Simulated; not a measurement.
Sn XXXII, configuration [Ar] 3d1.

Calculated with a radial shooting solver on a logarithmic mesh with Libxc functionals: Dirac Kohn-Sham, PBE, spin-unpolarised, spherical densities, finite nucleus; open shells are shared between the two j in proportion to 2j + 1; Fermi nuclear charge, rms radius 4.6519 fm.

Energy parts (eV):
| part | energy |
|---|---|
| total | -149370.158 |
| kinetic | 158242.933 |
| electron-nucleus | -331340.391 |
| Hartree | 26815.567 |
| exchange-correlation | -3088.267 |

Orbitals (lengths in bohr, moments of r in powers of bohr; <r^-3> diverges for s and p1/2; r(90%) holds 90 % of the orbital's charge):
| orbital | occ. | eigenvalue (eV) | <r^4> | <r^-3> | r(90%) |
|---|---|---|---|---|---|
| 1s1/2 | 2 | -30533.25 | 3.407e-06 | - | 0.0522 |
| 2s1/2 | 2 | -5885.661 | 0.0005638 | - | 0.192 |
| 2p1/2 | 2 | -5609.709 | 0.0003616 | - | 0.172 |
| 2p3/2 | 4 | -5375.854 | 0.0004226 | 4363 | 0.178 |
| 3s1/2 | 2 | -2119.078 | 0.01793 | - | 0.453 |
| 3p1/2 | 2 | -2015.812 | 0.01612 | - | 0.443 |
| 3p3/2 | 4 | -1962.237 | 0.01787 | 1022 | 0.454 |
| 3d3/2 | 0.4 | -1802.510 | 0.01193 | 170.2 | 0.413 |
| 3d5/2 | 0.6 | -1790.235 | 0.01231 | 159.2 | 0.416 |

The highest occupied level is 3d5/2 at -1790.2 eV. The density falls to 0.001 e/bohr^3 at r = 0.90 bohr. The electron density at the nucleus is 1.915e+05 e/bohr^3. For comparison, the ionisation energy in NIST's Atomic Spectra Database is 1844 eV (theoretical). In exact Kohn-Sham theory the highest level is minus the ionisation energy, but local and semilocal functionals leave it too shallow, through self-interaction and a potential that decays too fast; potentials with the right tail come closer. Summed over all electrons, <r^2> = 1.068 bohr^2, which gives a Langevin (diamagnetic) susceptibility term of -0.846 x 10^-6 cm^3/mol.

Beside tabulated values, note that spin-unpolarised runs miss the spin-polarisation part of the exchange energy of open shells.

Cost: the run behind this took 0.1 s (wall time) on one thread (processor not recorded).
